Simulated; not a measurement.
The radon ion Rn34+, configuration [Kr] 4d10 4f6. Calculated with a radial shooting solver on a logarithmic mesh with Libxc functionals: scalar-relativistic Kohn-Sham, LDA (Slater exchange, VWN5 correlation), spin-polarised, spherical densities, finite nucleus; open shells are filled with parallel spins first (spin-orbit coupling, left out, can overturn this in heavy ions); Fermi nuclear charge, rms radius 5.6915 fm.

Normalised radial functions P(r) = r R(r), r in bohr:

```
   r/bohr * 4p down, o 4d up (the largest magnitude, 1.96, reaches the edge; | marks zero, & curves that meet)
   0.0022                             &
  0.00282                             o*
 0.003585                             o*
 0.004557                             o*
 0.005793                             o *
 0.007423                             o  *
 0.009437                             o   *
    0.012                             o    *
  0.01525                             |o     *
  0.01954                             |o       *
  0.02484                             | o        *
  0.03158                             |   o       *
  0.04015                             |     o    *
  0.05145                             |      * o
  0.06541                             *            o
  0.08315                     *       |              o
   0.1057              *              |               o
   0.1355             *               |          o
   0.1722                      *      |o
   0.2189                  o          |       *
   0.2783       o                     |                     *
   0.3566   o                         |                          *
   0.4533        o                    |                    *
   0.5763                 o           |          *
   0.7326                        o    |   *
   0.9388                            o|*
    1.193                             &
```

4p down: eigenvalue -1916.5 eV, 2 radial nodes at r = 0.0659, 0.195 bohr, <r> = 0.363 bohr, 90 % of the charge inside 0.521 bohr. 4d up: eigenvalue -1643.3 eV, 1 radial node at r = 0.177 bohr, <r> = 0.368 bohr, 90 % of the charge inside 0.539 bohr.

Time and hardware: the calculation behind this took 0.2 s of wall time on one thread (processor not recorded).
